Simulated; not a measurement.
Values are calculated unless marked as measured or tabulated.
Species: Np0.4+. Configuration: [Xe] 4f(up 7, down 6.6) 5d10 5f4 6s2 6p6 6d1 7s2 (fractional occupations, a model configuration).

Code: a radial shooting solver on a logarithmic mesh with Libxc functionals. Model: scalar-relativistic Kohn-Sham, BLYP, spin-polarised, spherical densities, finite nucleus; open shells are filled with parallel spins first (spin-orbit coupling, left out, can overturn this in heavy ions); Fermi nuclear charge, rms radius 5.7436 fm.

Energy parts (eV):
| part | energy |
|---|---|
| total | -782157.09 |
| kinetic | 922819.67 |
| electron-nucleus | -1981478.61 |
| Hartree | 289604.14 |
| exchange-correlation | -13102.29 |

Orbitals (lengths in bohr, moments of r in powers of bohr; <r^-3> diverges for s and p1/2):
| orbital | occ. | eigenvalue (eV) | <r^-3> |
|---|---|---|---|
| 1s down | 1 | -119048.8 | - |
| 1s up | 1 | -119048.8 | - |
| 2s up | 1 | -22367.97 | - |
| 2s down | 1 | -22367.93 | - |
| 2p up | 3 | -18530.23 | 49740 |
| 2p down | 3 | -18530.19 | 49740 |
| 3s up | 1 | -5681.498 | - |
| 3s down | 1 | -5680.630 | - |
| 3p up | 3 | -4618.398 | 12120 |
| 3p down | 3 | -4617.484 | 12120 |
| 3d up | 5 | -3707.753 | 1333 |
| 3d down | 5 | -3707.035 | 1334 |
| 4s up | 1 | -1467.770 | - |
| 4s down | 1 | -1466.794 | - |
| 4p up | 3 | -1119.858 | 3215 |
| 4p down | 3 | -1118.975 | 3213 |
| 4d up | 5 | -774.2289 | 323.7 |
| 4d down | 5 | -773.3392 | 323.5 |
| 4f up | 7 | -410.4776 | 72.85 |
| 4f down | 6.6 | -409.3780 | 72.82 |
| 5s up | 1 | -333.9323 | - |
| 5s down | 1 | -332.3384 | - |
| 5p up | 3 | -225.1766 | 776.1 |
| 5p down | 3 | -223.2233 | 780.6 |
| 5d up | 5 | -111.7375 | 64.20 |
| 5d down | 5 | -109.4243 | 64.68 |
| 6s up | 1 | -54.9368 | - |
| 6s down | 1 | -52.6006 | - |
| 6p up | 3 | -28.3532 | 128.7 |
| 6p down | 3 | -26.4568 | 124.4 |
| 5f up | 4 | -9.6951 | 6.771 |
| 5f down | 0 | -7.3492 | 6.629 |
| 7s up | 1 | -6.7569 | - |
| 7s down | 1 | -6.2164 | - |
| 6d up | 1 | -5.2778 | 4.757 |
| 6d down | 0 | -4.3370 | 4.073 |

The highest occupied level is 6d up at -5.278 eV. The configuration is held as typed, so some empty levels lie below it. The electron density at the nucleus is 7.47e+06 e/bohr^3 (large components only). Summed over all electrons, <r^2> = 93.94 bohr^2, which gives a Langevin (diamagnetic) susceptibility term of -74.4 x 10^-6 cm^3/mol. The spin density at the nucleus is 0.93 e/bohr^3 (1s 0.05, 2s -2.94, 3s -21.98, 4s 16.25, 5s -33.86, 6s 25.12, 7s 18.29). Spin moment in Bohr magnetons: 5.4.

Run time: the calculation behind this needed 0.45 s of wall time on one thread (processor not recorded).
